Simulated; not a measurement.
Consider the redistribution: `[OH][Zr]([Cl])([Cl])[Cl]` + `BC#C` → `C#[C][Zr]([Cl])([Cl])[Cl]` + `BO`.

Calculated with an electronic-structure code (gas phase, PBE0-D4/def2-TZVP geometries, no zero-point term in ΔE). CCSD(T)/CBS is the MP2 limit (def2-TZVPP, def2-QZVPP) plus CCSD(T) − MP2 in def2-TZVPP, frozen cores. This one scheme is used for every species. Functionals use def2-TZVPP. Elements past krypton have def2 core potentials. For Zr outer-core shells are correlated without core-valence functions, which leaves a few kJ/mol of doubt a bond. Each species was taken in one conformer, which may not be the lowest.

`[OH][Zr]([Cl])([Cl])[Cl]`:

Cartesian coordinates in Å:
```
O -0.938 1.132 -0.141
Zr 0.257 -0.306 0.039
Cl -0.868 -2.124 0.982
Cl 1.077 -0.892 -2.068
Cl 2.025 0.335 1.425
H -1.552 1.855 -0.237
```

`BC#C`:

Cartesian coordinates in Å:
```
B -0.047 -0.510 1.011
C 0.015 0.165 -0.328
C 0.066 0.710 -1.407
H -1.071 -0.520 1.624
H 0.927 -1.036 1.457
H 0.110 1.190 -2.357
```

`C#[C][Zr]([Cl])([Cl])[Cl]`:

```xyz
7

C    -1.880    0.845   -0.913
C    -0.866    0.390   -0.420
Zr    0.927   -0.417    0.450
Cl    2.271   -1.209   -1.267
Cl    0.324   -2.139    1.883
Cl    1.994    1.284    1.612
H    -2.770    1.246   -1.345
```

`BO`:

```xyz
5

B    -0.170   -0.329    0.200
O     0.357    0.906    0.084
H    -0.502   -0.673    1.296
H    -0.292   -1.036   -0.764
H     0.607    1.133   -0.816
```

```tsv
species	CAM-B3LYP-D4 energy (Eh)
`[OH][Zr]([Cl])([Cl])[Cl]`	-1503.86690
`BC#C`	-102.75229
`C#[C][Zr]([Cl])([Cl])[Cl]`	-1504.69581
`BO`	-101.91099
```

(1) Work out ΔE.

Largest T1 diagnostic among the species: 0.016.

## Answers

(1) ΔE = (-1504.69581) + (-101.91099) − (-1503.86690) − (-102.75229) = 0.01239 Eh = +0.34 eV. CCSD(T)/CBS gives +0.25 eV.

In def2-TZVPP, CCSD(T) changes the Hartree–Fock value by −0.15 eV (the triples alone add −0.04 eV) and MP2 changes it by −0.15 eV. At CCSD(T), def2-SVP lies −0.11 eV from the extrapolated value and def2-TZVPP −0.07 eV.

Wall-clock times of runs on species here (5 to 7 atoms): PBE0-D4/def2-TZVPP single point (4 runs), 0.65 to 6 s each on 2 to 4 threads; B3LYP-D4/def2-TZVPP single point (4 runs), 0.85 to 9 s each on 2 to 4 threads; CCSD(T)/def2-SVP single point (4 runs), 0.3 to 12 s each on 2 to 4 threads; PBE0-D4/def2-TZVP relaxation (4 runs), 3.9 to 44 s each on 2 to 4 threads; CCSD(T)/def2-QZVPP single point, 37 s on 2 threads; PBE0-D4/def2-TZVP vibrational analysis (3 runs), 13 s to 2.9 min each on 2 to 4 threads. They ran on Arm Neoverse N1 or Arm Neoverse V1 (where recorded). Some hosts were shared, and the program was a development build.
